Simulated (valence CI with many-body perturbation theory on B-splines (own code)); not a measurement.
Results of a calculation; reference values are marked as such.
**Rn45+: what the settings do**

Method: relativistic CI+MBPT: five valence electrons over a frozen Dirac-Fock core [Kr], radial functions for each j: 6 s, 6 p, 5 d, 5 f, 1 g, with the one-electron correlation potential Σ1 (screened to all orders), the two-electron term Σ2, the three-electron term Σ3, Breit, model QED; selected single and double excitations, second order for the rest, scaled by the run's own slope (own B-spline code, finite nucleus).

No measured spectrum was set against this ion. As an estimate, large intervals hold to a few tenths of a per cent, small ones and those within an open d or f shell to about a per cent. Only levels of the ground parity were solved; by the run's estimate the other parity begins above the list, which can be wrong where configurations are misplaced.

The reference run has the lowest level (4d3/2^4 4d5/2) J=5/2 and an ionisation energy of 2358.67 eV. Its largest variational space holds 9999 state functions.

Levels are named by their leading jj configuration (3d3/2^4 stands for four electrons in 3d with j = 3/2), which in mixed levels can hold well under half, so a name can repeat and another be missing. Letters in brackets count levels of one name in rising energy.

Changed runs:
A. Breit term on → off
B. screening of Σ1 on → off
C. shift of the energy in Σ1 (hartree) 0 → -41.667
D. closed core [Kr] → [Kr] 4d1 (bad on purpose)

Excitation energies of the reference run in cm⁻¹, and shifts in cm⁻¹:

```
                      Level  Reference       A      B        C
(4d3/2^3 4d5/2^2) J=5/2 [a]     270619   +5653   +300  -100987
(4d3/2^3 4d5/2^2) J=7/2 [a]     315937   +6400   +296   -99489
(4d3/2^3 4d5/2^2) J=3/2 [a]     322073   +5386   +295   -99852
   (4d3/2^3 4d5/2^2) J=11/2     325640   +8198   +298   -99766
    (4d3/2^3 4d5/2^2) J=9/2     343559   +7217   +299  -100969
(4d3/2^3 4d5/2^2) J=5/2 [b]     357053   +6426   +300  -102503
    (4d3/2^3 4d5/2^2) J=1/2     370884   +5809   +306  -105653
(4d3/2^3 4d5/2^2) J=7/2 [b]     373249   +6525   +297  -100429
(4d3/2^3 4d5/2^2) J=3/2 [b]     440293   +5493   +303  -107367
(4d3/2^2 4d5/2^3) J=5/2 [a]     582313  +11139   +589  -198168
(4d3/2^2 4d5/2^3) J=7/2 [a]     616853  +12131   +595  -200934
   (4d3/2^2 4d5/2^3) J=11/2     622840  +13810   +597  -200863
     Ionisation energy (eV)    2358.67   +1.07  +0.16    -1.44
```

Run D: It gave no result: the perturbation theory needs a core of closed shells. The program said: "the core must hold closed shells only".

Timing: 4 of the runs behind this took 55 to 57 s of wall time each, on one thread of Arm Neoverse V2. The hosts were shared with other jobs, which can slow a run.
